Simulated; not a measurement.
Reactions of `C[BH][Al]([OH])[F]`.

Program: an electronic-structure code. Geometries: PBE0-D4/def2-TZVP. ΔE: electronic, gas phase. CBS: MP2 limit from def2 TZ/QZ plus the TZ coupled-cluster correction, frozen cores. This one scheme is used for every species. DFT in def2-TZVPP. B3LYP here is the variant with VWN-RPA as its local correlation; programs differ in this. def2 core potentials past Kr. For Br, Ge, In, Sb, Se outer-core shells are correlated without core-valence functions, which leaves a few kJ/mol of doubt a bond. Scalar relativity is left out up to krypton. One conformer a species, not always the lowest.

```
                                                                        reaction  CCSD(T)/CBS(def2) (eV)
`C[BH][Al]([OH])[F]` + `CC[CH2][SbH2]` → `CB[CH2][SbH2]` + `C[CH2][Al]([OH])[F]`                   -1.08
                               `C[BH][Al]([OH])[F]` + H₂ → `C[BH][AlH][F]` + H₂O                    1.32
                   `C[BH][Al]([OH])[F]` + `CSC=O` → `C[BH][AlH][F]` + `CSC(=O)O`                    1.59
               `C[BH][Al]([OH])[F]` + fluoromethane → `[OH][Al]([F])[F]` + `CBC`                       ?
 `C[BH][Al]([OH])[F]` + `[CH3][Ge][Br]` → `C[BH][Al]([CH3])[F]` + `[OH][Ge][Br]`                    0.39
                        `C[BH][Al]([OH])[F]` + `BO` → `B[O][Al]([OH])[F]` + `BC`                       ?
           `C[BH][Al]([OH])[F]` + dimethyl ether → `[CH3][Al]([OH])[F]` + `CBOC`                   -2.81
     `C[BH][Al]([OH])[F]` + `[SeH][InH2]` → `[OH][Al]([F])[SeH]` + `C[BH][InH2]`                   -0.05
                `C[BH][Al]([OH])[F]` + silanol → `[OH][Al]([F])[O][SiH3]` + `BC`                       ?
                        `C[BH][Al]([OH])[F]` + CH₄ → `C[BH][Al]([CH3])[F]` + H₂O                    1.54
```

Question: Fill in the missing values. (Best estimate.)

Answer: Computed: `C[BH][Al]([OH])[F]` + fluoromethane → `[OH][Al]([F])[F]` + `CBC`: -3.20 eV; `C[BH][Al]([OH])[F]` + `BO` → `B[O][Al]([OH])[F]` + `BC`: -1.57 eV; `C[BH][Al]([OH])[F]` + silanol → `[OH][Al]([F])[O][SiH3]` + `BC`: -1.86 eV.

Largest T1 diagnostic: 0.016, for `CSC=O`.

Wall times of runs on species here (2 to 13 atoms): PBE0-D4/def2-TZVPP single point (27 runs), 0.05 to 5.5 s each on 2 to 4 threads; PBE0-D4/def2-TZVP relaxation (27 runs), 0.15 s to 2.2 min each on 2 to 4 threads; CCSD(T)/def2-TZVPP single point (27 runs), 0.1 s to 3.3 min each on 2 to 4 threads, plus one NVIDIA H100 GPU for 2 of the runs; PBE0-D4/def2-TZVP vibrational analysis (25 runs), 0.15 s to 3.2 min each on 2 to 4 threads. They ran on various AMD EPYC, Arm Neoverse and Intel Xeon processors (where recorded). Some hosts and some GPUs were shared, so the times are rough. The program was a development build.
